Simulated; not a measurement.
C₆H₁₂CuNO⁻, that is Cu(NCMe)(OtBu) with one electron more. Total charge -1; doublet. Geometry PBE-D4/def2-SVP; atoms count from 1.

```xyz
21

Cu    1.636    0.331   -0.037
N     2.902   -0.051    1.186
C     3.390   -0.492    2.226
C     2.696   -1.222    3.366
H     2.823   -0.668    4.323
H     3.152   -2.225    3.528
H     1.598   -1.351    3.166
O     0.464    0.797   -1.385
C    -0.884    0.492   -1.284
C    -1.521    1.179   -0.049
C    -1.581    1.009   -2.568
C    -1.102   -1.039   -1.170
H    -2.617    1.001    0.046
H    -1.014    0.804    0.866
H    -1.340    2.273   -0.105
H    -1.416    2.103   -2.658
H    -2.675    0.809   -2.582
H    -1.118    0.528   -3.454
H    -0.596   -1.402   -0.249
H    -0.620   -1.543   -2.034
H    -2.176   -1.335   -1.134
```

The highest occupied level of the relaxed charge -1 doublet lies above zero (up to 0.34 eV). By energy differences its removal costs 0.21 eV (each at its own geometry, to the charge 0 singlet, at PBE0-D4/def2-TZVP); self-interaction error and the lack of diffuse functions both raise the level. No other spin state of charge -1 was run.

Question: Estimate the Mulliken populations from the PBE0/def2-TZVP orbitals of the program.

Answer: 
| atom | charge (e) | spin (α − β) | d electrons |
| --- | --- | --- | --- |
| Cu1 | -0.11 | 0.05 | 9.82 |
| N2 | -0.11 | 0.33 | – |
| C3 | -0.30 | 0.53 | – |
| C4 | -0.16 | -0.09 | – |
| H5 | 0.07 | 0.02 | – |
| H6 | 0.07 | 0.02 | – |
| H7 | 0.04 | 0.11 | – |
| O8 | -0.54 | 0.01 | – |
| C9 | 0.36 | 0.00 | – |
| C10 | -0.35 | -0.01 | – |
| C11 | -0.35 | 0.00 | – |
| C12 | -0.35 | -0.01 | – |
| H13 | 0.06 | 0.00 | – |
| H14 | 0.09 | 0.01 | – |
| H15 | 0.09 | 0.00 | – |
| H16 | 0.09 | 0.00 | – |
| H17 | 0.07 | 0.00 | – |
| H18 | 0.09 | 0.00 | – |
| H19 | 0.09 | 0.01 | – |
| H20 | 0.09 | 0.00 | – |
| H21 | 0.06 | 0.00 | – |
Mulliken values and Mayer orders depend strongly on the basis.

Question: Where does the spin sit?

Answer: Summed by element: Cu 0.05, N 0.33, C 0.42, H 0.19, O 0.01, of 1 unpaired in all. Largest on single atoms: C3 0.53, N2 0.33, H7 0.11.

Question: And the Mayer bond orders between bonded heavy atoms (over 0.3)?

Answer: Cu1–N2 0.89 (1.80 Å); Cu1–O8 0.79 (1.85 Å); N2–C3 2.17 (1.23 Å); C3–C4 0.69 (1.52 Å); O8–C9 1.08 (1.39 Å); C9–C10 0.94 (1.55 Å); C9–C11 0.92 (1.55 Å); C9–C12 0.94 (1.55 Å).
